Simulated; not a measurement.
`O[SiH]([SiH3])[AlH][Cl]` + `C=CCCl` → `O[SiH]([SiH3])CCl` + `C=[CH][AlH][Cl]`  (formal exchange of groups at the Si–Al bond)

Calculated with an electronic-structure code (gas phase, PBE0-D4/def2-TZVP geometries, no zero-point term in ΔE). CCSD(T)/CBS is the MP2 limit (def2-TZVPP, def2-QZVPP) plus CCSD(T) − MP2 in def2-TZVPP, frozen cores. Functionals use def2-TZVPP. B3LYP here is the variant with VWN-RPA as its local correlation; programs differ in this. Each species was taken in one conformer, which may not be the lowest.

`O[SiH]([SiH3])[AlH][Cl]`:

```xyz
11

O     1.048   -0.043    1.741
Si    0.744   -0.107    0.108
Si   -0.783   -1.827   -0.329
Al   -0.074    2.085   -0.624
Cl   -0.016    3.474    0.971
H     1.082    0.833    2.131
H     1.996   -0.437   -0.644
H    -0.306   -3.142    0.177
H    -2.104   -1.527    0.288
H    -0.967   -1.916   -1.805
H    -0.621    2.607   -2.012
```

`C=CCCl`:

Z-matrix (Å, degrees):
```
C
C 1 1.483
Cl 1 1.795 2 111.0
H 1 1.089 2 111.7 3 -119.4
H 1 1.090 2 111.8 3 117.6
C 2 1.325 1 123.4 3 119.5
H 2 1.087 1 116.1 3 -60.9
H 6 1.083 2 121.5 1 178.8
H 6 1.085 2 121.4 1 -1.1
```

`O[SiH]([SiH3])CCl`:

```xyz
12

O    -1.291   -0.711    1.301
Si   -0.043   -0.598    0.231
Si   -0.936    0.179   -1.791
C     1.256    0.598    0.896
Cl    1.718    0.053    2.541
H    -1.044   -0.898    2.210
H     0.650   -1.904    0.049
H    -1.559    1.517   -1.607
H    -1.956   -0.766   -2.317
H     0.161    0.302   -2.791
H     2.162    0.611    0.289
H     0.882    1.617    0.991
```

`C=[CH][AlH][Cl]`:

```xyz
8

C     0.883   -1.057    0.230
C    -0.257   -0.628   -0.317
Al   -0.825    1.209   -0.155
Cl    0.440    2.494    0.930
H     1.536   -0.390    0.788
H     1.220   -2.088    0.149
H    -0.854   -1.361   -0.860
H    -2.144    1.822   -0.763
```

**Question.** Is it downhill or uphill in electronic energy at CCSD(T)/CBS, and by how much? (Best estimate.)

**Answer.** The program gave: Downhill: ΔE = -37.5 kJ/mol.

**Question.** What do these levels give: B3LYP-D4, r2SCAN, SCS-MP2/def2-TZVPP, CCSD/def2-TZVPP, SCS-MP2/def2-QZVPP, CCSD/CBS(def2)? (Best estimate.)

**Answer.** Computed: B3LYP-D4 -34.1, r2SCAN -32.6, SCS-MP2/def2-TZVPP -42.7, CCSD/def2-TZVPP -38.1, SCS-MP2/def2-QZVPP -42.8, CCSD/CBS(def2) -38.0 kJ/mol.

Largest T1 diagnostic among the species: 0.012.

From PBE to PBE0 (25 % exact exchange), in def2-TZVPP and without D4, ΔE moves by −5.0 kJ/mol.

Wall-clock times of runs on species here (8 to 12 atoms): PBE0-D4/def2-TZVPP single point (4 runs), 1.6 to 8 s each; B3LYP-D4/def2-TZVPP single point (4 runs), 2.5 to 12 s each; MP2/def2-QZVPP single point (4 runs), 11 to 45 s each; PBE0-D4/def2-TZVP relaxation (4 runs), 13 s to 2.9 min each; PBE0-D4/def2-TZVP vibrational analysis (3 runs), 64 s to 5.3 min each; CCSD(T)/def2-TZVPP single point (4 runs), 39 s to 5.5 min each. They ran on 2 to 4 threads of Arm Neoverse N1 or Arm Neoverse V1 (where recorded). Some hosts were shared, so the times are rough. The program was a development build.
